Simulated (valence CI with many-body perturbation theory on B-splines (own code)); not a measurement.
## E1 transitions of Rg97+

Method: relativistic CI+MBPT: four valence electrons over a frozen Dirac-Fock core [Ne], radial functions for each j: 11 s, 11 p, 9 d, 7 f, 5 g, 2 h, 1 i, with the one-electron correlation potential Σ1 (screened to all orders), the two-electron term Σ2, the three-electron term Σ3, Breit, model QED; selected single and double excitations, second order for the rest (own B-spline code, finite nucleus).

The last digits are not significant, and no measured levels were compared; by estimate large intervals hold to a few tenths of a per cent, small ones and those within an open d or f shell to about a per cent. The start configuration was taken from a lighter ion of the sequence.

Lines 151 to 200 of 283 in falling wavelength, among levels below 7180.1 eV, chosen from the strongest by gf and those to the six lowest levels. Wavelengths and rates use the calculated energies. Electric multipoles are in the length gauge, E1 and E2 with the static RPA response of the core. Weak lines are less certain than strong ones. Lines between different terms over intervals too small for the method are left out, as are lines whose strength nearly cancels. The highest levels of a list are the least certain.

Levels are named by their leading jj configuration (3d3/2^4 stands for four electrons in 3d with j = 3/2), which in mixed levels can hold well under half, so a name can repeat and another be missing. Letters in brackets count levels of one name in rising energy.

| λ vac (Å) | Upper | Lower | A (s⁻¹) | S (a.u.) with core polarisation | S without |
| --- | --- | --- | --- | --- | --- |
| 3.876 | (3s 3p1/2 3p3/2^2) J=1 [a] | (3s^2 3p1/2 3p3/2) J=2 | 1.50e+11 | 1.29e-05 | 1.31e-05 |
| 3.872 | (3p1/2^2 3p3/2 3d3/2) J=1 | (3s 3p1/2^2 3d3/2) J=2 | 1.59e+13 | 1.37e-03 | 1.38e-03 |
| 3.868 | (3s 3p1/2 3p3/2^2) J=2 [b] | (3s^2 3p1/2 3p3/2) J=1 | 8.66e+12 | 1.24e-03 | 1.25e-03 |
| 3.865 | (3s 3p1/2 3p3/2 3d5/2) J=2 [c] | (3s^2 3p1/2 3d5/2) J=3 | 2.68e+12 | 3.81e-04 | 3.85e-04 |
| 3.865 | (3p1/2^2 3p3/2 3d3/2) J=2 | (3s 3p1/2^2 3d3/2) J=1 | 5.70e+13 | 8.13e-03 | 8.21e-03 |
| 3.864 | (3p1/2^2 3p3/2^2) J=0 | (3s 3p1/2^2 3p3/2) J=1 | 4.35e+13 | 1.24e-03 | 1.25e-03 |
| 3.862 | (3s 3p1/2 3p3/2 3d5/2) J=3 [d] | (3s^2 3p1/2 3d5/2) J=3 | 4.30e+13 | 8.56e-03 | 8.64e-03 |
| 3.861 | (3s 3p1/2 3p3/2 3d3/2) J=3 [b] | (3s^2 3p1/2 3d3/2) J=2 | 6.74e+13 | 1.34e-02 | 1.35e-02 |
| 3.861 | (3s 3p1/2 3p3/2^2) J=1 [a] | (3s^2 3p1/2 3p3/2) J=1 | 3.76e+13 | 3.20e-03 | 3.23e-03 |
| 3.859 | (3s 3p1/2 3p3/2 3d5/2) J=2 [c] | (3s^2 3p1/2 3d5/2) J=2 | 1.32e+13 | 1.87e-03 | 1.89e-03 |
| 3.856 | (3s 3p1/2 3p3/2 3d5/2) J=3 [d] | (3s^2 3p1/2 3d5/2) J=2 | 6.08e+13 | 1.20e-02 | 1.22e-02 |
| 3.855 | (3s 3p1/2 3p3/2 3d3/2) J=2 [b] | (3s 3p1/2^2 3p3/2) J=2 | 4.28e+12 | 6.05e-04 | 6.09e-04 |
| 3.855 | (3p1/2^2 3p3/2 3d3/2) J=1 | (3s 3p1/2^2 3d3/2) J=1 | 1.56e+13 | 1.32e-03 | 1.33e-03 |
| 3.855 | (3s 3p1/2 3p3/2 3d5/2) J=1 [c] | (3s^2 3p1/2 3d5/2) J=2 | 8.59e+12 | 7.29e-04 | 7.35e-04 |
| 3.849 | (3s 3p1/2 3p3/2 3d3/2) J=1 [b] | (3s^2 3p1/2 3d3/2) J=2 | 7.54e+13 | 6.36e-03 | 6.43e-03 |
| 3.847 | (3p1/2^2 3p3/2 3d3/2) J=3 | (3s 3p1/2^2 3d3/2) J=2 | 1.54e+14 | 3.03e-02 | 3.06e-02 |
| 3.846 | (3s 3p1/2 3p3/2 3d3/2) J=3 [c] | (3s^2 3p1/2 3d3/2) J=2 | 9.73e+13 | 1.91e-02 | 1.93e-02 |
| 3.844 | (3s 3p1/2 3p3/2^2) J=1 [b] | (3s^2 3p1/2 3p3/2) J=2 | 1.55e+14 | 1.30e-02 | 1.32e-02 |
| 3.843 | (3s 3p1/2 3p3/2 3d3/2) J=1 [c] | (3s^2 3p1/2 3d3/2) J=2 | 9.92e+13 | 8.34e-03 | 8.42e-03 |
| 3.842 | (3s 3p1/2 3p3/2 3d3/2) J=1 [b] | (3s 3p1/2^2 3p3/2) J=1 | 7.30e+12 | 6.13e-04 | 6.20e-04 |
| 3.839 | (3s 3p1/2 3p3/2 3d5/2) J=2 [d] | (3s^2 3p1/2 3d5/2) J=3 | 1.23e+14 | 1.72e-02 | 1.73e-02 |
| 3.837 | (3s 3p1/2 3p3/2 3d3/2) J=1 [c] | (3s 3p1/2^2 3p3/2) J=1 | 2.52e+10 | 2.10e-06 | 2.13e-06 |
| 3.835 | (3s 3p1/2 3p3/2 3d3/2) J=2 [c] | (3s 3p1/2^2 3p3/2) J=2 | 1.31e+13 | 1.82e-03 | 1.84e-03 |
| 3.833 | (3s 3p1/2 3p3/2 3d5/2) J=2 [d] | (3s^2 3p1/2 3d5/2) J=2 | 3.35e+13 | 4.66e-03 | 4.71e-03 |
| 3.831 | (3s 3p1/2 3p3/2 3d3/2) J=2 [d] | (3s^2 3p1/2 3d3/2) J=2 | 4.18e+13 | 5.80e-03 | 5.86e-03 |
| 3.829 | (3s 3p1/2 3p3/2^2) J=1 [b] | (3s^2 3p1/2 3p3/2) J=1 | 3.56e+13 | 2.96e-03 | 2.99e-03 |
| 3.825 | (3s 3p1/2 3p3/2 3d3/2) J=2 [d] | (3s 3p1/2^2 3p3/2) J=1 | 7.29e+12 | 1.01e-03 | 1.02e-03 |
| 3.823 | (3s 3p1/2 3p3/2 3d3/2) J=2 [f] | (3s^2 3p1/2 3d3/2) J=1 | 3.35e+14 | 4.63e-02 | 4.68e-02 |
| 3.814 | (3s 3p1/2 3p3/2 3d3/2) J=3 [b] | (3s 3p1/2^2 3p3/2) J=2 | 8.24e+13 | 1.58e-02 | 1.60e-02 |
| 3.808 | (3s^2 3p3/2 3d3/2) J=3 | (3s^2 3p1/2 3p3/2) J=2 | 1.27e+14 | 2.43e-02 | 2.46e-02 |
| 3.802 | (3s 3p1/2 3p3/2 3d3/2) J=1 [b] | (3s 3p1/2^2 3p3/2) J=2 | 7.97e+13 | 6.48e-03 | 6.56e-03 |
| 3.799 | (3s 3p1/2 3p3/2 3d3/2) J=3 [c] | (3s 3p1/2^2 3p3/2) J=2 | 5.20e+13 | 9.85e-03 | 9.97e-03 |
| 3.796 | (3s 3p1/2 3p3/2 3d3/2) J=1 [c] | (3s 3p1/2^2 3p3/2) J=2 | 5.49e+13 | 4.45e-03 | 4.50e-03 |
| 3.794 | (3s 3p1/2 3d3/2^2) J=1 [a] | (3s 3p1/2^2 3d3/2) J=2 | 9.85e+13 | 7.96e-03 | 8.05e-03 |
| 3.792 | (3s^2 3d3/2 3d5/2) J=3 | (3s^2 3p1/2 3d5/2) J=3 | 1.72e+14 | 3.23e-02 | 3.27e-02 |
| 3.792 | (3s 3p1/2 3p3/2 3d3/2) J=2 [e] | (3s^2 3p1/2 3d3/2) J=2 | 8.49e+13 | 1.14e-02 | 1.15e-02 |
| 3.786 | (3s^2 3d3/2 3d5/2) J=3 | (3s^2 3p1/2 3d5/2) J=2 | 8.39e+13 | 1.57e-02 | 1.59e-02 |
| 3.785 | (3s 3p1/2 3p3/2 3d3/2) J=2 [e] | (3s 3p1/2^2 3p3/2) J=1 | 7.62e+13 | 1.02e-02 | 1.03e-02 |
| 3.784 | (3s 3p1/2 3p3/2 3d3/2) J=2 [d] | (3s 3p1/2^2 3p3/2) J=2 | 1.61e+14 | 2.16e-02 | 2.18e-02 |
| 3.782 | (3s 3p1/2 3p3/2 3d3/2) J=1 [d] | (3s^2 3p1/2 3d3/2) J=2 | 1.71e+12 | 1.37e-04 | 1.38e-04 |
| 3.782 | (3s^2 3p3/2 3d3/2) J=1 | (3s^2 3p1/2 3p3/2) J=2 | 1.61e+13 | 1.29e-03 | 1.31e-03 |
| 3.780 | (3s^2 3d3/2 3d5/2) J=4 | (3s^2 3p1/2 3d5/2) J=3 | 2.15e+14 | 5.16e-02 | 5.22e-02 |
| 3.778 | (3s^2 3p3/2 3d3/2) J=2 | (3s^2 3p1/2 3p3/2) J=2 | 2.48e+14 | 3.30e-02 | 3.33e-02 |
| 3.778 | (3s 3p1/2 3d3/2^2) J=1 [a] | (3s 3p1/2^2 3d3/2) J=1 | 7.52e+13 | 6.00e-03 | 6.07e-03 |
| 3.777 | (3s 3p1/2 3d3/2^2) J=1 [b] | (3s 3p1/2^2 3d3/2) J=2 | 3.12e+13 | 2.49e-03 | 2.51e-03 |
| 3.776 | (3s^2 3d3/2 3d5/2) J=2 | (3s^2 3p1/2 3d5/2) J=3 | 6.07e+13 | 8.07e-03 | 8.15e-03 |
| 3.776 | (3s 3p1/2 3p3/2 3d3/2) J=1 [d] | (3s 3p1/2^2 3p3/2) J=1 | 2.88e+14 | 2.29e-02 | 2.32e-02 |
| 3.774 | (3s 3p1/2 3d3/2^2) J=0 | (3s 3p1/2^2 3d3/2) J=1 | 2.28e+14 | 6.05e-03 | 6.12e-03 |
| 3.774 | (3s^2 3d3/2^2) J=0 [b] | (3s^2 3p1/2 3d3/2) J=1 | 4.92e+14 | 1.31e-02 | 1.32e-02 |
| 3.770 | (3s^2 3d3/2 3d5/2) J=2 | (3s^2 3p1/2 3d5/2) J=2 | 1.95e+14 | 2.58e-02 | 2.61e-02 |

The calculation behind this took 3 min of wall time on one thread of Arm Neoverse V2. The host was shared with other jobs, which can slow a run.
